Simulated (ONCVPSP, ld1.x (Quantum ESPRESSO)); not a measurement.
**Hardness and transferability of assorted potentials**

Generated with ld1.x 7.5 (TM, RRKJ, ultrasoft, PAW), atompaw 4.2 or ONCVPSP 4.0.1. The cutoff is in Ry: for ld1.x and atompaw files where the sum of valence levels is converged to 10 mRy in a Bessel basis, for ONCV files where the hardest occupied wave has 1 mHa per electron of residual kinetic energy. The error is the largest all-electron minus pseudo excitation energy over each file’s own four to seven test configurations (ionisations up to +4, promotions, holes and added fractions of an electron), all of which were solved. The labels leave out finer settings (local radius, basis sizes, second energies), which also bear on the numbers. Spin-polarised tests are not counted. The rows are a selection from randomly drawn settings: files with unsolved tests, undetermined cutoffs or missed reference levels are left out.

A true bound ghost makes a file unfit for plane-wave use even where its test errors are small: the radial tests pick states by their node count and pass the ghost by.

| element | potential | cutoff (Ry) | largest error (meV) | bound ghosts |
| --- | --- | --- | --- | --- |
| F | ONCV, LDA (Perdew-Zunger), fully relativistic, rc 0.40/1.50 (sp), local smoothed, core correction no, reference 1s2 2s2 2p3, qcut 38.2/7.9, projectors 2/2 | 999 | +539 | none |
| Ni | ONCV, PBE, scalar-relativistic, rc 1.00/1.40/1.40 (spd), local smoothed, core correction yes, reference 3s2 3p6 3d8 4s1 4p1, qcut 9.3/9.3/11.5, projectors 2/2/2 | 104 | +2.0 | none |
| Zr | ONCV, PBE, fully relativistic, rc 2.10/1.85/2.25 (spd), local smoothed, core correction no, reference 4s2 4p6 4d2 5s1.75 5p0.25, qcut 4.6/7.1/8.3, projectors 2/2/2 | 30 | -5.0 | none |
| In | TM, PBEsol, fully relativistic, rc 1.65/2.00/1.60 (spd), local p, core correction no, reference 5s1 5p0 | 25 | +243 | s |
| Au | ONCV, PBE, fully relativistic, rc 1.30/1.50/1.40 (spd), local smoothed, core correction no, reference 5s2 5p6 5d10 6p1, qcut 7.2/9.4/7.9, projectors 3/2/2 | 75 | -3.0 | none |
| Ra | TM, BLYP, scalar-relativistic, rc 3.65/2.80/3.55 (spd), local s, core correction yes, reference 6p6 6d0 7s0 7p0 | 15 | -471 | none |
| Cm | TM, PBE, scalar-relativistic, rc 1.55/2.25/2.55/1.20 (spdf), local s, core correction no, reference 5f7 6s2 6p6 6d1 7s0 7p0 | 160 | +230 | none |

Task: Fill in the row for Ge: ultrasoft, PBEsol, scalar-relativistic, rc 1.65/2.30/1.10 (spd), local smoothed, core correction no, reference 3d10 4s1.5 4p2.5.

Result: cutoff 140 Ry, largest error +74 meV, bound ghosts: s.

Time and hardware: 8 timed runs behind this took 2.2 to 12 s of wall time each (median 3.4 s), on one thread (processor not recorded).
